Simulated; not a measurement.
Question: These are the eigenvalues of the occupied orbitals of an atom or ion with whole-number occupations (Ry). Method: scalar-relativistic Kohn-Sham, BLYP, spin-polarised, spherical densities, finite nucleus; Fermi nuclear charge, rms radius of each element as measured or else 0.836 A^(1/3) + 0.57 fm; computed with a radial shooting solver on a logarithmic mesh with Libxc functionals.

orbital  eigenvalue
1s        -7865.872
2s        -1453.614
2p        -1221.750
3s        -363.6976
3p        -298.7277
3d        -239.2689
4s        -91.54749
4p        -70.28582
4d        -47.84863
4f        -23.70753
5s        -20.88906
5p        -14.46568
5d         -7.47964
6s         -4.55138
6p         -3.01553

Which element is it, and in what charge state? The configuration may be excited. Open shells, if any, are filled with parallel spins first.

Answer: Z = 89, actinium, charge +3: Ac3+ in [Rn]. The list shows which subshells hold electrons but not how many an open one holds; the 1s level, -3932.9 hartree, gives Z - s = 88.7 by -(Z - s)^2/2, which with screening and relativity narrows Z to a few neighbours, and the depths of the outer levels then fix element, charge and occupations together.

Cost: the run behind this took 0.41 s of wall time on one thread (processor not recorded).
